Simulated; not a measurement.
An input meant for Cu(en)(ox) (C₄H₈CuN₂O₄) (charge 0, doublet).

```yaml
crystal:
  periodic: [false, false, false]
  atoms:
    - {symbol: Cu, position_ang: [-0.461575, -0.460685, -0.016470]}
    - {symbol: N, position_ang: [1.602645, -0.354132, -0.019302]}
    - {symbol: C, position_ang: [1.993998, 1.028564, -0.323628]}
    - {symbol: C, position_ang: [1.025233, 1.981986, 0.375895]}
    - {symbol: N, position_ang: [-0.349627, 1.602457, 0.025516]}
    - {symbol: H, position_ang: [1.942700, -0.661748, 0.895049]}
    - {symbol: H, position_ang: [1.950481, -1.035494, -0.696275]}
    - {symbol: H, position_ang: [3.034101, 1.262537, -0.035698]}
    - {symbol: H, position_ang: [1.921024, 1.166409, -1.415550]}
    - {symbol: H, position_ang: [1.134148, 1.880442, 1.468798]}
    - {symbol: H, position_ang: [1.269009, 3.028473, 0.121095]}
    - {symbol: H, position_ang: [-0.631607, 1.965000, -0.888429]}
    - {symbol: H, position_ang: [-1.048483, 1.935181, 0.692287]}
    - {symbol: O, position_ang: [-2.348241, -0.484639, 0.057923]}
    - {symbol: C, position_ang: [-2.820975, -1.710490, 0.022474]}
    - {symbol: O, position_ang: [-3.999027, -1.990443, 0.067477]}
    - {symbol: C, position_ang: [-1.719348, -2.815055, -0.084130]}
    - {symbol: O, position_ang: [-2.002764, -3.992006, -0.137771]}
    - {symbol: O, position_ang: [-0.491709, -2.346377, -0.109260]}
basis:
  gaussian: {orbitals: def2-mTZVPP}
magnetization: {spin_polarized: true, initial_magnetization: 1}
hamiltonian: {xc: {name: TPSS}, dispersion: d3bjatm}
scf: {omitted_lower_state_checks: [starts]}
output: {forces: true}
```

```sh
$ dft run in.yaml --threads 2 --pin off --events-out ev --progress --plain --max-ram 22528MiB --backend cuda --devices 0, --max-vram 18GiB
```

Output, abridged:

```
Error: YAML parse error: error: line 26 column 19: hamiltonian.xc: no functional is named "TPSS"; the names, which are not case-sensitive, are SVWN5, SPW92, PBE, PBE0, PBEsol, revPBE, revPBE0, RPBE, rPW86-PBE, HSE06, wPBEh, LC-wPBE, HISS, HF, BLYP, B3LYP, B3LYP5, BHLYP, CAM-B3LYP, r2SCAN, r2SCANh, r2SCAN0, r2SCAN50, B97, wB97, wB97X, wB97X-V, B97M-V, wB97M-V, B2PLYP, B2GP-PLYP, PBE0-DH, PBE-QIDH
24 |   gaussian: {orbitals: def2-mTZVPP}
25 | magnetization: {spin_polarized: true, initial_magnetization: 1}
26 | hamiltonian: {xc: {name: TPSS}, dispersion: d3bjatm}
27 | scf: {omitted_lower_state_checks: [starts]}
28 | output: {forces: true}
```

(1) Something in this input is off. What?

## Answers

(1) The method's name isn't one that the program takes here. The input was rejected before any iteration.

The run behind this (19 atoms in its input) lasted 0.05 s of wall time on one NVIDIA H100 GPU, with 2 threads of AMD EPYC 7R13. The host and GPU were shared, and the program was a development build.
